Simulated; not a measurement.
A set of 12 reactions (redistribution), with CCSD(T)/CBS values in kJ/mol:

```csv
reaction,ΔE
`N[Si@@H](F)O[Si@@H](N)F` + `C[SiH](N)[GeH2][NH2]` → `C[Si@H](N)[Si@@H](N)F` + `[NH2][GeH2][O][SiH](N)F`,96.8
`[SiH3][SiH2][GeH3]` + `F[C]1=[CH][GeH2]1` → `[SiH3][C]1=[CH][GeH2]1` + `F[SiH2][GeH3]`,-222.1
`O[SiH2][SiH]1CO1` + `[SiH3][GeH2][Cl]` → `Cl[SiH2][SiH]1CO1` + `[OH][GeH2][SiH3]`,47.7
`COBF` + `C[Si]S` → `COB(F)S` + `C[SiH]`,72.0
`[F][Al]([SiH3])[SH]` + `N=[C](F)[AlH2]` → `[F][Al]([F])[SH]` + `N=[C]([AlH2])[SiH3]`,-181.3
`[F][Al]([SiH3])[SH]` + `C[BH][GeH2][Cl]` → `[SiH3][BH][GeH2][Cl]` + `[CH3][Al]([F])[SH]`,28.2
`NB(F)Cl` + `FB(S)O[SiH3]` → `NB(S)Cl` + `FB(F)O[SiH3]`,-6.3
`C=[CH][GeH2][OH]` + `[SiH3][SeH]` → `C=[CH][GeH3]` + `O[SiH2][SeH]`,-69.5
`[F][Ge]([Cl])([Cl])[Cl]` + `CC(C)(C)[NH][Sn]([CH3])([CH3])[Cl]` → `CC(C)(C)[NH][Ge]([F])([Cl])[Cl]` + `[CH3][Sn]([CH3])([Cl])[Cl]`,-58.7
`[CH3][GeH2][Br]` + `[OH][Cd][F]` → `[CH3][GeH2][F]` + `[OH][Cd][Br]`,-86.2
`F[SiH]([SiH3])[SiH2]Cl` + `CC(C)O[SiH3]` → `F[SiH]([SiH3])[SiH3]` + `CC(C)O[SiH2]Cl`,-24.0
`[SiH3]BCS[SiH3]` + `O[SiH2][S][GeH3]` → `OBCS[SiH3]` + `[SiH3][SiH2][S][GeH3]`,-69.7
```

Computed with an electronic-structure code on PBE0-D4/def2-TZVP structures; ΔE is electronic, products minus reactants. CCSD(T)/CBS is the MP2 limit (def2-TZVPP, def2-QZVPP) plus CCSD(T) − MP2 in def2-TZVPP, frozen cores. This one scheme is used for every species. DFT in def2-TZVPP. B3LYP here is the variant with VWN-RPA as its local correlation; programs differ in this. Elements past krypton have def2 core potentials. For Br, Cd, Ge, Se, Sn outer-core shells are correlated without core-valence functions, which leaves a few kJ/mol of doubt a bond. Scalar relativity is left out up to krypton. One conformer a species, not always the lowest.

Question: Give the mean, mean absolute and largest difference (level minus CCSD(T)/CBS, kJ/mol) for: r2SCAN-D4, B3LYP-D4, ωB97X-V, ωB97M-V, B2PLYP, PBE, r2SCAN, PBE0, B3LYP, HF/def2-TZVPP, SCS-MP2/def2-TZVPP, CCSD/def2-TZVPP, CCSD(T)/def2-TZVPP, MP2/CBS(def2). (An estimate is asked.)

Answer: The calculation gave: 
```
             level  mean  mean absolute  largest
         r2SCAN-D4   4.1            5.9     22.3
          B3LYP-D4   3.1            4.7     15.3
           ωB97X-V   3.0            6.1     21.4
           ωB97M-V   2.0            3.0     11.2
            B2PLYP   1.1            2.3      7.8
               PBE   7.5           12.1     45.2
            r2SCAN   4.0            5.9     22.2
              PBE0   5.0            8.1     33.2
             B3LYP   2.9            4.6     18.9
     HF/def2-TZVPP  -2.8            7.4    -22.1
SCS-MP2/def2-TZVPP  -1.2            2.7     -7.5
   CCSD/def2-TZVPP  -0.1            2.3     -8.1
CCSD(T)/def2-TZVPP   0.6            3.0      8.6
     MP2/CBS(def2)  -1.9            4.2    -17.2
```

The largest T1 diagnostic in the set is 0.017, for `[OH][Cd][F]` (customary mark 0.02).

CCSD(T)/CBS is a level of theory with its own doubt, and the functionals carry their triple-zeta basis error, so these figures describe this set and don't rank the functionals.

Wall-clock times of runs on species here (4 to 25 atoms): PBE0-D4/def2-TZVPP single point (47 runs), 0.9 to 19 s each on 2 to 6 threads, plus one NVIDIA H100 GPU for 7 of the runs; r2SCAN-D4/def2-TZVPP single point (47 runs), 1.6 to 20 s each on 2 to 6 threads, plus one NVIDIA H100 GPU for 7 of the runs; wB97X-V/def2-TZVPP single point (47 runs), 2.8 to 36 s each on 2 to 6 threads, plus one NVIDIA H100 GPU for 7 of the runs; MP2/def2-QZVPP single point (44 runs), 4.2 to 83 s each on 2 to 6 threads, plus one NVIDIA H100 GPU for 8 of the runs; CCSD(T)/def2-QZVPP single point (3 runs), 20 s to 3.9 min each on 2 threads, plus one NVIDIA H100 GPU for 2 of the runs; PBE0-D4/def2-TZVP vibrational analysis (30 runs), 22 s to 6.1 min each on 2 to 4 threads, plus one NVIDIA H100 GPU for one of the runs. They ran on various AMD EPYC, Arm Neoverse and Intel Xeon processors (where recorded). Some hosts and some GPUs were shared, so the times are rough. The program was a development build.
